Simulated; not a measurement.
Species: Ds. Configuration: [Rn] 5f14 6d10 (a chosen configuration; the ground configuration is not known).

Method: scalar-relativistic Kohn-Sham, PBE, spin-unpolarised, spherical densities, finite nucleus; Fermi nuclear charge, rms radius 6.05 fm (estimated from 0.836 A^(1/3) + 0.57 fm); computed with a radial shooting solver on a logarithmic mesh with Libxc functionals.

Energy parts (hartree):
| part | energy |
|---|---|
| total | -44674.2066 |
| kinetic | 58204.6452 |
| electron-nucleus | -118248.9792 |
| Hartree | 16029.4547 |
| exchange-correlation | -659.3273 |

Orbitals (lengths in bohr, moments of r in powers of bohr; <r^-3> diverges for s and p1/2):
orbital  occ.  eigenvalue (hartree)      <r>  <r^-3>
1s          2             -6722.076  0.01016       -
2s          2             -1355.926  0.04262       -
2p          6             -1032.165  0.04255  106400
3s          2             -361.2738   0.1111       -
3p          6             -274.6498   0.1202   27770
3d         10             -219.9225   0.1107    2505
4s          2             -101.8274   0.2371       -
4p          6             -73.77451   0.2647    7994
4d         10             -52.93840   0.2733   678.1
4f         14             -33.29569   0.2601   158.9
5s          2             -25.65713   0.4699       -
5p          6             -16.38321   0.5419    2245
5d         10              -8.87501   0.6136   166.7
6s          2              -4.28590   0.9753       -
5f         14              -1.99498   0.7522   27.23
6p          6              -1.88945    1.232   416.7
6d         10              -0.17968    1.989   14.27

The highest occupied level is 6d at -4.889 eV. The electron density at the nucleus is 3.362e+07 e/bohr^3 (large components only). The density falls to 0.001 e/bohr^3 at r = 4.42 bohr.

Time and hardware: the calculation behind this took 0.25 s on one thread of Arm Neoverse N1. The host was shared with other jobs, which can slow a run.
